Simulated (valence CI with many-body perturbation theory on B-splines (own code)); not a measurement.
# Hyperfine factors and g values of Bk LXV

Calculated by configuration interaction combined with many-body perturbation theory (CI+MBPT): five valence electrons over a frozen Dirac-Fock core [Ar] 3d10, a basis of 11 s, 11 p, 10 d, 8 f, 5 g, 2 h functions for each j, with the one-electron correlation potential Σ1 (screened to all orders), the two-electron term Σ2, the three-electron term Σ3, Breit, model QED; selected single and double excitations, second order for the rest, scaled by the run's own slope (own B-spline code, finite nucleus).

The last digits are not significant, and no measured levels were compared; by estimate large intervals hold to a few tenths of a per cent, small ones and those within an open d or f shell to about a per cent. Among the levels kept, up to 2100 cm⁻¹ of a level comes from second order outside the variational space, and about a tenth of that is noise between levels of different J, which matters for small intervals.

A/g_I is the dipole constant over the nuclear g factor μ/I (μ in nuclear magnetons, uniformly magnetised nucleus), B/Q the quadrupole constant per barn. Both hold the static response of the core; the bare values leave it out. Large factors of s and p1/2 electrons are usually good to 5 to 10 %; those of open d and f shells near neutrality can be off by tens of per cent, and small factors of p3/2, d and f electrons come from cancelling terms and can be off by a factor of two or in sign, in half-filled shells by more. B is blank for J = 1/2, where it vanishes, and for nearly pure S terms. Energies count from the lowest level.

Levels are named by their leading jj configuration (3d3/2^4 stands for four electrons in 3d with j = 3/2), which in mixed levels can hold well under half, so a name can repeat and another be missing. Letters in brackets count levels of one name in rising energy.

```csv
Level,E (eV),g,A/g_I (MHz),A/g_I bare,B/Q (MHz/b),B/Q bare
(4s^2 4p1/2^2 4p3/2) J=3/2,0.00,1.335,168000,162000,364000,355000
(4s^2 4p1/2^2 4d3/2) J=3/2,239.19,0.783,88500,89100,67100,66600
(4s^2 4p1/2^2 4d5/2) J=5/2,333.22,1.195,34700,35300,53300,52600
(4s^2 4p1/2 4p3/2^2) J=3/2,405.16,1.458,-340000,-335000,18500,18100
(4s^2 4p1/2 4p3/2^2) J=5/2,412.79,1.189,681000,662000,-372,-327
(4s^2 4p1/2 4p3/2^2) J=1/2,423.04,0.651,2720000,2660000,,
(4s 4p1/2^2 4p3/2^2) J=5/2,570.19,1.461,1590000,1540000,52700,51400
(4s 4p1/2^2 4p3/2^2) J=1/2,592.86,2.027,7130000,6940000,,
(4s^2 4p1/2^2 4f5/2) J=5/2,593.76,0.846,15300,17200,7450,5600
(4s 4p1/2^2 4p3/2^2) J=3/2,594.74,1.177,-1190000,-1160000,-36600,-35800
(4s^2 4p1/2^2 4f7/2) J=7/2,622.69,1.136,11200,12500,485,-2490
(4s^2 4p1/2 4p3/2 4d3/2) J=5/2 [a],642.59,0.959,509000,497000,-34900,-33500
(4s^2 4p1/2 4p3/2 4d3/2) J=3/2 [a],643.96,0.893,477000,467000,-218000,-213000
(4s^2 4p1/2 4p3/2 4d3/2) J=1/2 [a],643.99,0.190,1160000,1140000,,
(4s^2 4p1/2 4p3/2 4d3/2) J=7/2,650.80,1.015,499000,487000,417000,408000
(4s^2 4p1/2 4p3/2 4d3/2) J=5/2 [b],672.65,1.147,-81200,-79200,389000,380000
(4s^2 4p1/2 4p3/2 4d3/2) J=3/2 [b],676.07,1.190,29200,27600,30300,29000
(4s^2 4p1/2 4p3/2 4d3/2) J=1/2 [b],677.16,1.682,1080000,1050000,,
(4s^2 4p1/2 4p3/2 4d5/2) J=7/2 [a],725.31,1.306,-209000,-203000,399000,390000
(4s^2 4p1/2 4p3/2 4d5/2) J=9/2,734.20,1.180,377000,368000,411000,402000
(4s^2 4p1/2 4p3/2 4d5/2) J=3/2 [a],735.67,1.329,-480000,-466000,-145000,-141000
(4s^2 4p1/2 4p3/2 4d5/2) J=5/2 [a],738.51,1.110,544000,532000,-266000,-260000
(4s^2 4p1/2 4p3/2 4d5/2) J=5/2 [b],752.46,1.289,-238000,-232000,584,922
(4s^2 4p1/2 4p3/2 4d5/2) J=7/2 [b],754.74,1.133,450000,440000,-24500,-23400
(4s^2 4p1/2 4p3/2 4d5/2) J=3/2 [b],758.55,0.935,849000,831000,37100,36400
(4s^2 4p1/2 4p3/2 4d5/2) J=1/2,760.54,1.214,-902000,-875000,,
(4s 4p1/2^2 4p3/2 4d3/2) J=5/2 [a],806.26,1.246,1200000,1170000,121000,118000
(4s 4p1/2^2 4p3/2 4d3/2) J=3/2 [a],807.13,1.255,630000,613000,3600,2940
(4s 4p1/2^2 4p3/2 4d3/2) J=1/2 [a],807.63,2.316,3880000,3770000,,
(4s 4p1/2^2 4p3/2 4d3/2) J=7/2,814.30,1.227,1150000,1120000,408000,399000
(4s 4p1/2^2 4p3/2 4d3/2) J=3/2 [b],827.59,1.047,498000,486000,-223000,-218000
(4s^2 4p3/2^3) J=3/2,829.88,1.271,242000,234000,-356000,-348000
(4s 4p1/2^2 4p3/2 4d3/2) J=5/2 [b],835.59,0.924,-516000,-502000,250000,245000
(4s 4p1/2^2 4p3/2 4d3/2) J=1/2 [b],836.36,0.543,1180000,1150000,,
(4s 4p1/2^2 4p3/2 4d5/2) J=9/2,887.27,1.336,892000,870000,414000,404000
(4s^2 4p1/2 4d3/2^2) J=5/2,887.78,0.758,586000,574000,27800,27200
(4s 4p1/2^2 4p3/2 4d5/2) J=5/2 [a],901.32,1.368,1410000,1370000,-209000,-204000
(4s 4p1/2^2 4p3/2 4d5/2) J=7/2 [a],908.49,1.257,461000,449000,225000,220000
(4s 4p1/2^2 4p3/2 4d5/2) J=3/2 [a],910.10,1.114,-838000,-814000,-199000,-194000
(4s^2 4p1/2 4d3/2^2) J=1/2,914.73,0.643,2710000,2650000,,
```

Run time: the calculation behind this took 4.8 min on one thread of Arm Neoverse V1. The host was shared with other jobs, which can slow a run.
